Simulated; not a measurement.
A nudged elastic band was laid between two geometries of C4H11Ga + FH (18 atoms, charge 0, multiplicity 1).

Computed with an electronic-structure code, RKS PBE/def2-SVP.

| Quantity | Value |
| --- | --- |
| movable images | 9 |
| climbing image | yes |
| spring | 5.0 eV/Å² |
| optimiser | quadratic models (default) |
| start path | through a guess of the saddle point |
| force threshold | 0.05 eV/Å |
| iteration limit | 60 |
| end points | relaxed |

Initial state:

```xyz
18
Properties=species:S:1:pos:R:3
Ga -0.195 -0.021 0.050
C -0.364 0.340 2.063
H -1.260 1.002 2.113
H -0.706 -0.525 2.693
C 0.851 1.016 2.715
H 0.667 1.318 3.768
H 1.742 0.352 2.717
H 1.149 1.931 2.160
C 1.472 0.608 -0.822
H 1.653 0.089 -1.784
H 1.394 1.695 -1.040
H 2.355 0.463 -0.167
C -1.861 -0.496 -0.916
H -2.584 -1.027 -0.264
H -2.356 0.429 -1.282
H -1.652 -1.130 -1.802
F 0.411 -2.114 0.955
H 0.122 -1.515 1.656
```

Final state:

```xyz
18
Properties=species:S:1:pos:R:3
Ga 0.090 -0.407 -0.595
C 0.140 -0.234 3.262
H -0.701 -0.350 3.976
H 1.068 -0.123 3.859
C -0.076 0.964 2.339
H -0.156 1.923 2.892
H 0.771 1.090 1.628
H -1.012 0.863 1.747
C 1.852 0.312 -1.100
H 2.210 -0.238 -1.995
H 1.816 1.390 -1.347
H 2.581 0.141 -0.284
C -1.775 -0.005 -1.079
H -2.462 -0.398 -0.304
H -1.948 1.080 -1.214
H -2.011 -0.514 -2.036
F 0.230 -1.907 0.390
H 0.221 -1.170 2.674
```

(1) What changes between the two ends?

(2) Give the energies along the band, and the barrier.

(3) What is the geometry of the highest image?

Results:

(1) Bonds broken: Ga1–C2, F17–H18. Bonds formed: Ga1–F17, C2–H18. C4H11Ga + FH becomes C2H6 + C2H6FGa.

(2) The run converged. The highest image is number 5 of 0 to 10, 0.102 eV above the first end and 1.434 eV above the last; the last end lies 1.332 eV below the first. Neighbouring images differ by up to 1.4 eV, so the band resolves the path poorly. A vibrational analysis at the climbing image gives one clearly imaginary mode, 536i cm⁻¹: a first-order saddle point. The orbitals stay closed-shell, which can raise the energy where a bond breaks towards radicals; this wasn't checked here.

```csv
image,path coordinate (Å),energy (eV),Ga1–C2 (Å),F17–H18 (Å),Ga1–F17 (Å)
0,0.00,0.000,2.05,0.97,2.36
1,0.19,0.000,2.05,0.97,2.36
2,0.38,0.004,2.06,0.97,2.35
3,0.56,0.020,2.08,0.99,2.30
4,0.75,0.061,2.11,1.02,2.21
5,0.94,0.102,2.17,1.11,2.12
6,2.46,-1.286,3.07,2.24,1.80
7,3.97,-1.296,3.50,2.43,1.80
8,5.49,-1.308,3.67,2.40,1.80
9,7.01,-1.326,3.81,2.40,1.80
10,8.52,-1.332,3.86,2.40,1.80
```

(3) 
```xyz
18
Properties=species:S:1:pos:R:3:forces:R:3
Ga -0.181 -0.172 -0.030 -0.02 0.01 -0.03
C -0.237 0.187 2.106 -0.01 0.03 0.00
H -1.146 0.823 1.984 0.00 0.00 0.00
H -0.596 -0.539 2.876 0.00 -0.01 0.00
C 0.947 0.997 2.647 0.01 0.00 0.00
H 0.733 1.467 3.630 0.00 0.00 0.00
H 1.846 0.359 2.779 0.00 0.00 0.00
H 1.239 1.811 1.952 0.00 0.00 0.00
C 1.420 0.615 -0.876 0.00 0.00 0.00
H 1.624 0.122 -1.847 0.00 0.00 0.00
H 1.272 1.697 -1.072 0.00 0.00 0.00
H 2.310 0.498 -0.227 0.00 0.00 0.00
C -1.979 -0.523 -0.768 0.00 0.00 0.00
H -2.586 -1.120 -0.059 0.00 0.00 0.00
H -2.511 0.431 -0.962 0.00 0.00 0.00
H -1.915 -1.074 -1.728 0.00 0.00 0.00
F 0.436 -1.996 0.862 0.01 -0.01 0.00
H 0.164 -1.166 1.546 0.00 -0.03 0.02
```

Time of the run: 11 min on 4 threads of Arm Neoverse V2, on a shared host, peak memory 0.26 GiB.
